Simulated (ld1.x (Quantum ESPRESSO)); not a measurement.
# How hard is this copper RRKJ potential?

- Element: Cu (Z = 29)
- Generator: ld1.x (Quantum ESPRESSO) 7.5
- Type: norm-conserving RRKJ (Kleinman–Bylander form)
- Functional: LDA (PZ)
- Relativity: scalar-relativistic
- Frozen core: [Ar]
- Valence charge: 11
- Reference configuration: 3d10 4s1 4p0
- Partial waves: 4p (bound, empty): rc 2.90 bohr; 3d (bound): rc 1.50 bohr; 4s (bound): rc 2.30 bohr
- Local potential: the s channel
- Core correction: Bessel-smoothed model core inside 1.04 bohr

The pseudo-atom Hamiltonian at the reference potential is diagonalised in spherical Bessel functions j_l(qr) that vanish at 20 bohr, with q² up to the cutoff. All-electron valence levels (Ry): 4p -0.0577, 3d -0.3913, 4s -0.3576.

Problem. How do the lowest levels (Ry) of each channel move with the cutoff, and are there ghosts?

Solution.

```
cutoff (Ry)     p #1     d #1    d #2     s #1    f #1    f #2  Σ f·Δε (mRy)
          8  -0.0563   0.0660  0.1554  -0.3537  0.1139  0.2439        4577.6
         15  -0.0576   0.0660  0.1553  -0.3556  0.1139  0.2439        4575.6
         25  -0.0576   0.0660  0.1549  -0.3573  0.1139  0.2439        4573.3
         40  -0.0576   0.0647  0.1436  -0.3575  0.1139  0.2439        4560.5
         60  -0.0576  -0.3371  0.0671  -0.3575  0.1139  0.2439         542.5
         90  -0.0576  -0.3904  0.0670  -0.3576  0.1139  0.2439           9.6
        120  -0.0576  -0.3912  0.0670  -0.3576  0.1139  0.2439           1.1
        180  -0.0576  -0.3913  0.0670  -0.3576  0.1139  0.2439           0.2
        400  -0.0576  -0.3913  0.0670  -0.3576  0.1139  0.2439           0.0
```

Result: no extra level below or beside the all-electron valence levels (p, d, s, f tested); 10 mRy is reached at 90 Ry and 1 mRy at 140 Ry.

No test is counted, since the test run did not reproduce the reference configuration.

The run behind this took 2.2 s on one thread (processor not recorded).
